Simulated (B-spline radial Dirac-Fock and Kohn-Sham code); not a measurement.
Ionisation of each subshell: Ds¹⁰⁹⁺

System: darmstadtium as Ds¹⁰⁹⁺, configuration 1s1 (predicted ground configuration); nuclear rms radius 6.0522 fm (A = 282).

These are calculated numbers from a radial atomic solver; the model is relaxed Dirac-Fock hole states (ΔSCF) with Breit and QED corrections and a finite nucleus. Electron correlation is not included. Energies are counted from the vacuum level.

All terms are in eV, carry their sign (relaxation lowers the binding energy) and add up to the binding energy; ⟨r⟩ is the mean radius of the orbital in the initial state.

```
subshell  −ε (Koopmans)  relaxation  Breit  self-energy  vacuum polarisation  binding energy  ⟨r⟩ (bohr)
  K (1s)       204888.9        0.00   0.00      -777.99               263.79        204374.7       0.010
```

For the deepest level, K (1s), the Breit terms make up 0.000 % of the binding energy, QED -0.252 % and orbital relaxation 0.000 %.

Going to the tabulated ground configuration of the next ion removes an electron from K (1s), computed at 204374.7 eV. NIST lists 204394 ± 16 eV as the ionisation energy of this species (theoretical), +19.27 eV from the computed value.
